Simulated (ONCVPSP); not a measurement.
cobalt (Co) ONCV: all-electron and pseudo phase curves

* Element: Co
* Generator: ONCVPSP 4.0.1
* Type: optimised norm-conserving Vanderbilt (ONCV)
* Functional: PBE
* Relativity: fully relativistic
* Frozen core: [Ne]
* Valence charge: 17
* Reference configuration: 3s2 3p6 3d7.5 4s1.5
* Partial waves: 3s+4s: rc 1.05 bohr, ncon 5, nbas 10, qcut 10.5 1/bohr, 2 projectors; 3p: rc 1.15 bohr, ncon 4, nbas 7, qcut 14.2 1/bohr, 1 projector; 3d: rc 1.65 bohr, ncon 4, nbas 9, qcut 11.2 1/bohr, 2 projectors, debl 1.9 Ha
* Local potential: polynomial inside 1.00 bohr (lpopt 5, dvloc0 0 Ha)
* Core correction: Teter function, fcfact 5, rcfact 1.25

Open shells are filled in proportion to 2j + 1.

The phase is arctan(r·R′/R) of the radial function R(r), unwrapped; energies in Ha, scanned from -5 to 5 Ha. A pole is an energy at which the radial function vanishes at the test radius. The pseudo phase is shifted by a multiple of π to meet the all-electron one at the reference energy, and phase errors are pseudo minus all-electron; the curves can meet again beyond the range given. Levels narrower than the energy grid can be missing from the lists of poles.

Task: For each channel, where are the poles, and over which energies does the pseudopotential scatter like the atom?

Result:

| channel | radius (bohr) | reference energy (Ha) | poles, all-electron | poles, pseudo | unbroken range about the reference energy with phases within 0.05 rad | phase error 1 Ha above the reference energy (rad) |
| --- | --- | --- | --- | --- | --- | --- |
| s | 1.06 | -0.18 | -1.58 | -1.57 | the whole range | +0.000 |
| p3/2 | 1.16 | -2.30 | -0.85 | -1.33, 3.95 | -2.9 to -1.5 | -0.082 |
| p1/2 | 1.16 | -2.36 | -0.96 | -0.99 | below 1.8 | -0.003 |
| d5/2 | 1.68 | -0.22 | 0.17 | 0.17 | the whole range | +0.000 |
| d3/2 | 1.68 | -0.23 | 0.16 | 0.16 | the whole range | +0.000 |

Note: ghosts flagged at negative energy: p3/2 at -3.4 eV; no localised positive-energy state flagged. A true bound ghost makes a file unfit for plane-wave use.

Phases in the s channel:

| E (Ha) | all-electron | pseudo |
| --- | --- | --- |
| -4.96 | -0.530 | -0.530 |
| -4.72 | -0.732 | -0.732 |
| -4.48 | -0.896 | -0.896 |
| -4.24 | -1.028 | -1.028 |
| -4.00 | -1.133 | -1.133 |
| -3.76 | -1.216 | -1.216 |
| -3.52 | -1.284 | -1.284 |
| -3.28 | -1.340 | -1.340 |
| -3.04 | -1.388 | -1.388 |
| -2.80 | -1.428 | -1.428 |
| -2.56 | -1.463 | -1.463 |
| -2.32 | -1.494 | -1.494 |
| -2.08 | -1.521 | -1.521 |
| -1.84 | -1.546 | -1.546 |
| -1.60 | -1.569 | -1.569 |
| -1.36 | -1.589 | -1.589 |
| -1.12 | -1.609 | -1.609 |
| -0.88 | -1.628 | -1.628 |
| -0.64 | -1.645 | -1.645 |
| -0.40 | -1.662 | -1.662 |
| -0.16 | -1.679 | -1.679 |
| 0.08 | -1.695 | -1.695 |
| 0.32 | -1.711 | -1.711 |
| 0.56 | -1.727 | -1.727 |
| 0.80 | -1.744 | -1.744 |
| 1.04 | -1.760 | -1.760 |
| 1.28 | -1.777 | -1.777 |
| 1.52 | -1.795 | -1.795 |
| 1.76 | -1.813 | -1.813 |
| 2.00 | -1.832 | -1.832 |
| 2.24 | -1.853 | -1.853 |
| 2.48 | -1.874 | -1.874 |
| 2.72 | -1.898 | -1.898 |
| 2.96 | -1.923 | -1.923 |
| 3.20 | -1.951 | -1.951 |
| 3.44 | -1.982 | -1.982 |
| 3.68 | -2.016 | -2.016 |
| 3.92 | -2.055 | -2.055 |
| 4.16 | -2.099 | -2.099 |
| 4.40 | -2.148 | -2.149 |
| 4.64 | -2.206 | -2.207 |
| 4.88 | -2.273 | -2.275 |

Timing: the ONCVPSP run behind this took 3.7 s of wall time on one thread (processor not recorded).
